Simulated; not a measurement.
ClSi, charge +1, singlet, at a GFN2-xTB geometry (a state made from the parent by changing its charge); CAM-B3LYP/cc-pVTZ.

Here is a job for the program.
Input:
```yaml
crystal:
  periodic: [false, false, false]
  atoms:
    - {symbol: Si, position_ang: [-0.00000000, -0.00000000, -1.05277662]}
    - {symbol: Cl, position_ang: [0.00000000, 0.00000000, 0.86699251]}
basis:
  gaussian:
    orbitals: cc-pVTZ
hamiltonian:
  xc: cam_b3lyp
total_charge: 1
```

The log (banner, timings and long lists left out):

```
Functional definition: CAM-B3LYP
572 factors; their error is unknown
107 factors; integrals over basis functions are off by at most 5.5e-5 eV
mean field evaluation 1: about -20389.5749 eV, gradient 3.7e1 eV
mean field evaluation 2: about -20387.1941 eV, gradient 4.9e1 eV
mean field evaluation 4: about -20393.2011 eV, gradient 1.3e0 eV
mean field evaluation 8: about -20393.2809 eV, gradient 1.7e-1 eV
mean field -20393.28094621 eV, -749.4392517108 hartree, gradient 5.6e-5 eV, S^2 0.000000; 0 other end points of the search recorded, 0 dependent functions left out
reference -20393.28103196 eV, -749.4392548623 hartree; 15, 15 occupied and 53, 53 virtual orbitals, 572 factors
Total energy: -20393.28103196 eV, -749.4392548623 hartree
```
